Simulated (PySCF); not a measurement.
Spinor energies of Am(91+) (americium, charge +91)

Start: [He] 2s2. Calculated with PySCF 2.14 in an even-tempered Gaussian basis (16 s from 96 bohr⁻², ratio 2.4; 14 p from 120 bohr⁻², ratio 2.4; 5 d from 390 bohr⁻², ratio 2.6; 4 f from 580 bohr⁻², ratio 2.6): generalised Hartree-Fock with the X2C-1e Hamiltonian and a Gaussian nucleus; one run each with spin-orbit coupling (SO) switched off, then screened by Boettger's factors.

| spinor shell | electrons | ε, spin-free (eV) | ε, screened SO (eV) | weight of nominal j (screened SO) | rms radius, screened SO (bohr) |
| --- | --- | --- | --- | --- | --- |
| 1s1/2 | 2 | -138893.3 | -138893.3 | 1.000 | 0.0144 |
| 2s1/2 | 2 | -35131.7 | -35131.7 | 1.000 | 0.0568 |

```json
{"quantity": "E (hartree)", "spin-free": "-12988.47525", "screened SO": "-12988.47525"}
{"quantity": "M_J", "spin-free": "0", "screened SO": "0"}
{"quantity": "⟨J²⟩", "spin-free": "0.000", "screened SO": "0.000"}
{"quantity": "⟨L²⟩", "spin-free": "0.000", "screened SO": "0.000"}
{"quantity": "⟨S²⟩", "spin-free": "0.000", "screened SO": "0.000"}
```

Breit and QED terms are absent; they matter most for the inner s and p1/2 levels.

Densities and radii are taken from the X2C orbitals without a picture-change correction, which distorts them close to the nucleus.

Without spin-orbit coupling the j labels of p, d and f shells carry no meaning; the spin-free column gives the mean over the occupied spinors of each nl shell.
